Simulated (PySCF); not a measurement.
```xyz
3
charge 0 multiplicity 1, angstrom
Th    0.0000    0.0000   -0.1172
O     1.6223    0.0000    0.8509
O    -1.6223    0.0000    0.8509
```

All numbers come from PBE0/[Th Stuttgart RSC 1997 with ECP60, O def2-SVP], scalar-relativistic core potentials, density fitting, no spin–orbit coupling, PySCF.

This geometry of ThO₂ is a stationary point at this level.

(1) What is the point group?

(2) Is it a minimum?

(3) List the harmonic modes with their infrared intensities.

(4) Give the atomic charges and bond orders.

Answers

(1) C2v.

(2) Yes: all harmonic wavenumbers are real.

(3) 
| symmetry | ω (cm⁻¹) | IR (km/mol) |
| --- | --- | --- |
| a1 | 154 | 39.0 |
| b2 | 796 | 382 |
| a1 | 845 | 124 |

(4) 
| atom | Mulliken | Löwdin | polar tensor | Mayer order to Th1 |
| --- | --- | --- | --- | --- |
| Th1 | 1.00 | 0.00 | 2.21 | – |
| O2,3 | -0.50 | 0.00 | -1.10 | 2.23 |

This need not be the most stable arrangement of these atoms. No spin–orbit coupling is included, which matters more the heavier the element.

Cost: the PySCF run behind this (3 atoms in its input) took 23 s (wall time) on 4 threads (processor not recorded).
